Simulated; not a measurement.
Born–Oppenheimer molecular dynamics of CO + H3Sb (6 atoms, charge 0, multiplicity 1). It goes on from the last frame of an earlier run, with new velocities.

All numbers below come from RHF/def2-SVP.

| Item | Value |
| --- | --- |
| ensemble | NVT, Langevin thermostat |
| time step | 0.5 fs |
| steps asked | 150 |
| set temperature | 300 K |
| friction | 0.05 /fs |
| seed | 48068 |

First frame:

```xyz
6
Properties=species:S:1:pos:R:3
C 0.885 0.582 -3.109
O 0.181 -0.059 -3.681
Sb -0.767 -0.452 1.357
H -0.668 -0.396 -0.338
H 0.679 -1.266 1.612
H -0.029 1.142 1.427
```

Q: What does the run give?

A: The run went to its last step.

| Item | Value |
| --- | --- |
| steps done | 150 |
| time covered | 75 fs |
| mean temperature over the second half | 240 K |
| spread of the potential energy over the second half | 4.4 meV per atom |
| mean potential energy of the second half above the start | 1.5 meV per atom |

The mean temperature of the second half is 20 % below the set value. A run of 0.075 ps of so small a system gives no equilibrium averages.

Q: What happens to the structure?

A: The same pairs are bonded in the first frame and the last. Pairs count as bonded within 1.25 times the sum of covalent radii (0.12 Å more for H–H). The details hang on the random start.

Q: How do temperature and energy run in time?

A: 
| time (fs) | T (K) | potential energy less start (eV) |
| --- | --- | --- |
| 0.0 | 250 | 0.000 |
| 3.5 | 192 | -0.004 |
| 7.0 | 209 | 0.070 |
| 10.5 | 229 | 0.021 |
| 14.0 | 186 | 0.098 |
| 17.5 | 207 | 0.064 |
| 21.0 | 325 | -0.017 |
| 24.5 | 215 | 0.058 |
| 28.0 | 201 | -0.003 |
| 31.5 | 180 | 0.026 |
| 35.0 | 295 | 0.043 |
| 38.5 | 391 | 0.007 |
| 42.0 | 262 | 0.056 |
| 45.5 | 219 | -0.020 |
| 49.0 | 147 | 0.069 |
| 52.5 | 225 | 0.022 |
| 56.0 | 284 | -0.018 |
| 59.5 | 220 | -0.014 |
| 63.0 | 259 | -0.004 |
| 66.5 | 211 | 0.014 |
| 70.0 | 235 | 0.000 |
| 73.5 | 251 | -0.013 |

Time of the run: 2.6 min on 1 thread of Intel(R) Xeon(R) Platinum 8488C (Sapphire Rapids) (shared host), peak memory 0.12 GiB.
